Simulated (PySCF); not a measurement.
Spectrum to structure. Theory: PySCF, TDDFT wB97X-D/def2-SVPD, vertical, gas phase, core orbitals frozen in the response. Geometries: GFN2-xTB, one conformer each.

| state | ν̃ (cm⁻¹) | f | main configurations (H = HOMO, L = LUMO) |
| --- | --- | --- | --- |
| S1 | 35630 | 0.0001 | H→L (98%) |
| S2 | 65130 | 0.0018 | H-2→L (61%), H-3→L (34%) |
| S3 | 65540 | 0.069 | H-1→L (95%) |
| S4 | 66510 | 0.015 | H→L+1 (82%) |
| S5 | 68320 | 0.0000 | H-3→L (57%), H-2→L (32%) |
| S6 | 75930 | 0.015 | H→L+3 (43%), H-4→L (30%), H→L+2 (15%) |
| S7 | 75970 | 0.0000 | H-6→L (80%) |
| S8 | 76750 | 0.117 | H→L+2 (60%), H-4→L (31%) |

**Question.** Which structure fits?
A. `C1CCCOCC1`
B. `SCc1ccco1`
C. `C([C@](C)(F)CF)(F)=O`
D. `FC(C(CC)=O)(F)F`

**Answer.** D. Its S1, at 4.42 eV, is the lowest among the candidates; the nearest of the others has S1 at 5.33 eV. S1 is HOMO→LUMO (98%). S1 has the pattern of n→π* at C=O. At the same level the other candidates give, for their lowest levels:
- `C1CCCOCC1`: 7.36 eV (f 0.017); 7.96 eV (f 0.029); 8.12 eV (f 0.045); 8.40 eV (f 0.005); 8.70 eV (f 0.011); T1 7.25 eV; HOMO -9.05, LUMO 2.41 eV
- `SCc1ccco1`: 5.33 eV (f 0.054); 5.86 eV (f 0.307); 6.12 eV (f 0.015); 6.54 eV (f 0.012); 6.78 eV (f 0.008); T1 3.87 eV; HOMO -8.21, LUMO 1.40 eV
- `C[C@@](F)(CF)C(=O)F`: 6.08 eV (f 0.003); 8.23 eV (f 0.033); 8.53 eV (f 0.032); 9.07 eV (f 0.001); 9.31 eV (f 0.039); T1 5.51 eV; HOMO -11.36, LUMO 0.86 eV

Conformer computed: `[CH3:1][CH2:2][C:3](=[O:4])[C:5]([F:6])([F:7])[F:8]`: C1–C2–C3–O4 0°, C2–C3–C5–F6 180°.
Triplets come from the Tamm–Dancoff approximation.

Timing: 4 timed runs behind this (TDDFT wB97X-D/def2-SVPD; inputs of 13 to 19 atoms) took 33 to 60 s of wall time each, on one thread of Arm Neoverse V1 (where recorded). Some hosts were shared, so the times are rough.
